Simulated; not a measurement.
The numbers below are computed, except where a source is named.
Trend from Li to Fr: ionisation energy by Delta-SCF between NIST ground configurations, and size. Level of theory: scalar-relativistic Kohn-Sham, r2SCAN, spin-unpolarised, spherical densities, finite nucleus; meta-GGA in the generalised Kohn-Sham scheme; Fermi nuclear charge, rms radius of each element as measured or else 0.836 A^(1/3) + 0.57 fm (a radial shooting solver on a logarithmic mesh with Libxc functionals).

[
 {"species": "Li", "configuration": "[He] 2s1", "IE (eV)": "5.005", "NIST (eV)": "5.392", "kind": "exp.", "r at 0.001 e/bohr^3 (bohr)": "4.19"},
 {"species": "K", "configuration": "[Ar] 4s1", "IE (eV)": "3.981", "NIST (eV)": "4.341", "kind": "exp.", "r at 0.001 e/bohr^3 (bohr)": "4.36"},
 {"species": "Rb", "configuration": "[Kr] 5s1", "IE (eV)": "3.811", "NIST (eV)": "4.177", "kind": "exp.", "r at 0.001 e/bohr^3 (bohr)": "4.45"},
 {"species": "Cs", "configuration": "[Xe] 6s1", "IE (eV)": "3.523", "NIST (eV)": "3.894", "kind": "exp.", "r at 0.001 e/bohr^3 (bohr)": "4.63"},
 {"species": "Fr", "configuration": "[Rn] 7s1", "IE (eV)": "3.670", "NIST (eV)": "4.073", "kind": "exp.", "r at 0.001 e/bohr^3 (bohr)": "4.83"}
]

Reference values: NIST Atomic Spectra Database (exp. = measured, semi-emp. = semi-empirical, theory = theoretical value adopted there). Spin polarisation and multiplet splitting are left out, so open shells lie too high by an amount that depends on their filling.

Beside tabulated values, note that spin-unpolarised runs miss the spin-polarisation part of the exchange energy of open shells, and scalar-relativistic runs lack spin-orbit coupling.

Cost: 10 timed runs behind this took 0.02 to 0.14 s of wall time each (median 0.08 s), on one thread (processor not recorded).
